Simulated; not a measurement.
The cluster BC₃ (the lowest doublet isomer of a short search), 4 atoms. Hardware: 4 threads of Arm Neoverse V1 on a shared host.

Correlated methods freeze 4 core orbitals.

Problem. How many basis functions does each of these runs have, and roughly what does it cost? PBE-D4/def2-TZVP, charge 0 doublet, relaxation, 7 steps; CCSD(T)/def2-TZVPD, charge -1 singlet at the geometry of the charge 0 doublet, energy, from earlier orbitals; r2SCAN-D4/def2-TZVPD, charge -1 singlet at the geometry of the charge 0 doublet, energy, from earlier orbitals; HF/6-31G, charge 0 quartet, energy; CCSD(T)/def2-TZVPP, charge 0 quartet, energy, from earlier orbitals; CCSD(T)/def2-TZVPP, charge 1 singlet at the geometry of the charge 0 doublet, energy, from earlier orbitals; PBE-D4/def2-TZVP, charge 0 quartet, relaxation, 4 steps; PBE0-D4/def2-TZVP, charge 0 quartet, energy, from earlier orbitals; PBE0-D4/def2-TZVPD, charge 0 doublet, energy, from earlier orbitals; PBE0-D4/def2-TZVP, charge 1 triplet at the geometry of the charge 0 doublet, energy; PBE-D4/def2-TZVPD, charge -1 triplet at the geometry of the charge 0 doublet, energy, from earlier orbitals; PBE-D4/def2-SVP, charge 0 doublet, energy, from earlier orbitals.

Solution. Other jobs shared the machine, so times can vary by a factor of up to 3. A dash marks memory too small to be measured apart from the calling script's.

| run | functions | fitting or Cholesky vectors | wall time | peak host memory (GiB) |
| --- | --- | --- | --- | --- |
| HF/6-31G, charge 0 quartet, energy | 36 | 507 | 0.15 s | – |
| PBE-D4/def2-SVP, charge 0 doublet, energy, from earlier orbitals | 56 | 628 | 1 s | – |
| PBE0-D4/def2-TZVP, charge 0 quartet, energy, from earlier orbitals | 124 | 709 | 1.7 s | – |
| PBE-D4/def2-TZVP, charge 0 quartet, relaxation, 4 steps | 124 | 709 | 2.6 s | – |
| PBE0-D4/def2-TZVP, charge 1 triplet at the geometry of the charge 0 doublet, energy | 124 | 709 | 2.8 s | – |
| PBE0-D4/def2-TZVPD, charge 0 doublet, energy, from earlier orbitals | 148 | 687 | 3.4 s | – |
| PBE-D4/def2-TZVPD, charge -1 triplet at the geometry of the charge 0 doublet, energy, from earlier orbitals | 148 | 687 | 5.5 s | – |
| CCSD(T)/def2-TZVPP, charge 0 quartet, energy, from earlier orbitals | 124 | 786 | 6 s | 0.9 |
| r2SCAN-D4/def2-TZVPD, charge -1 singlet at the geometry of the charge 0 doublet, energy, from earlier orbitals | 148 | 687 | 9 s | – |
| PBE-D4/def2-TZVP, charge 0 doublet, relaxation, 7 steps | 124 | 709 | 10 s | – |
| CCSD(T)/def2-TZVPP, charge 1 singlet at the geometry of the charge 0 doublet, energy, from earlier orbitals | 124 | 786 | 16 s | 0.59 |
| CCSD(T)/def2-TZVPD, charge -1 singlet at the geometry of the charge 0 doublet, energy, from earlier orbitals | 148 | 914 | 19 s | 0.97 |
